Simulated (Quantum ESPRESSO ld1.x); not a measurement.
Problem. The aim is neutral berkelium in [Rn] 5f9 7s2. This ld1.x (Quantum ESPRESSO 7.5) run was made with `OMP_NUM_THREADS=1 ld1.x < ld1.in > ld1.out`. Can the result be used? Name any fault.

```
 &input
    zed=97.0,
    iswitch=1,
    rel=1,
    lsd=1,
    dft='PZ',
    config='[Rn] 5f9 7s2',
    verbosity='high',
    rmax=1000.0,
    prefix='ld1',
    max_out_wfc=37,
    file_charge='ld1.rho',
 /
```

Output (excerpt):

```
     Program LD1 v.7.5 starts

     --------------------------- All-electron run ----------------------------

     scalar relativistic calculation

     atomic number is 97.00
     dft =PZ   lsd =1 sic =0 latt =0  beta=0.20 tr2=1.0E-14
     Exchange-correlation= PZ
                           (   1   1   0   0   0   0   0)
     mesh =2437 r(mesh) =1005.54908 a.u. xmin = -8.00 dx = 0.00800
     1 Ry =  13.60569312 eV, c = 137.03599908

     n l     nl                  e(Ry)          e(Ha)          e(eV)
     1 0     1S 1( 1.00)   -9722.034335235   -4861.017167617-132275.0156964
     2 0     2S 1( 1.00)   -1855.538725114    -927.769362557 -25245.8904717
     2 1     2P 1( 3.00)   -1509.243154117    -754.621577059 -20534.2992029
     3 0     3S 1( 1.00)    -476.283579457    -238.141789728  -6480.1682216
     3 1     3P 1( 3.00)    -381.466601333    -190.733300667  -5190.1175144
     4 0     4S 1( 1.00)    -124.939631410     -62.469815705  -1699.8902839
     4 1     4P 1( 3.00)     -94.065758267     -47.032879134  -1279.8298404
     3 2     3D 1( 5.00)    -306.320223248    -153.160111624  -4167.6989549
     5 0     5S 1( 1.00)     -28.408786837     -14.204393419   -386.5212357
     5 1     5P 1( 3.00)     -18.606027022      -9.303013511   -253.1478939
     4 2     4D 1( 5.00)     -65.498536774     -32.749268387   -891.1529914
     6 0     6S 1( 1.00)      -4.093301186      -2.046650593    -55.6921998
     5 2     5D 1( 5.00)      -8.996920788      -4.498460394   -122.4093433
     4 3     4F 1( 7.00)     -36.043243722     -18.021621861   -490.3933132
     6 1     6P 1( 3.00)      -1.811283323      -0.905641662    -24.6437651
     5 3     5F 1( 7.00)      -0.347434175      -0.173717088     -4.7270828
     7 0     7S 1( 1.00)      -0.312621987      -0.156310993     -4.2534388
     1 0     1S 2( 1.00)   -9722.034384258   -4861.017192129-132275.0163634
     2 0     2S 2( 1.00)   -1855.536126832    -927.768063416 -25245.8551203
     2 1     2P 2( 3.00)   -1509.240676963    -754.620338481 -20534.2654995
     3 0     3S 2( 1.00)    -476.241393127    -238.120696564  -6479.5942474
     3 1     3P 2( 3.00)    -381.422551373    -190.711275686  -5189.5181842
     4 0     4S 2( 1.00)    -124.908352786     -62.454176393  -1699.4647165
     4 1     4P 2( 3.00)     -94.036800585     -47.018400293  -1279.4358510
     3 2     3D 2( 5.00)    -306.284385534    -153.142192767  -4167.2113579
     5 0     5S 2( 1.00)     -28.274898004     -14.137449002   -384.6995853
     5 1     5P 2( 3.00)     -18.439642519      -9.219821259   -250.8841174
     4 2     4D 2( 5.00)     -65.466692808     -32.733346404   -890.7197321
     6 0     6S 2( 1.00)      -3.918739936      -1.959369968    -53.3171730
     5 2     5D 2( 5.00)      -8.804703522      -4.402351761   -119.7940942
     4 3     4F 2( 7.00)     -35.998885468     -17.999442734   -489.7897884
     6 1     6P 2( 3.00)      -1.685386486      -0.842693243    -22.9308513
     5 3     5F 2( 2.00)      -0.167939117      -0.083969558     -2.2849281
     7 0     7S 2( 1.00)      -0.294685046      -0.147342523     -4.0093943

     final scf error:  5.6E-16 reached in  33 iterations

     Etot =  -64123.869487 Ry,  -32061.934743 Ha, -872449.690093 eV
     Total magnetization:    5.00 Bohr mag.

     Ekin =   77429.317293 Ry,   38714.658647 Ha, 1053479.529815 eV
     Encl = -164231.932055 Ry,  -82115.966027 Ha,-2234489.268536 eV
     Eh   =   23688.533203 Ry,   11844.266601 Ha,  322298.913291 eV
     Exc  =   -1009.787928 Ry,    -504.893964 Ha,  -13738.864663 eV
```

Solution. Yes, it can be used (harmless). The line at issue: rmax=1000.0. The energy moves by less than 1e-5 hartree against the default mesh (-32061.935 hartree).

Timing: two timed runs behind this needed 2.1 s of wall time each, on one thread of Intel Xeon at 2.6 GHz. The hosts were shared, so the times are rough.
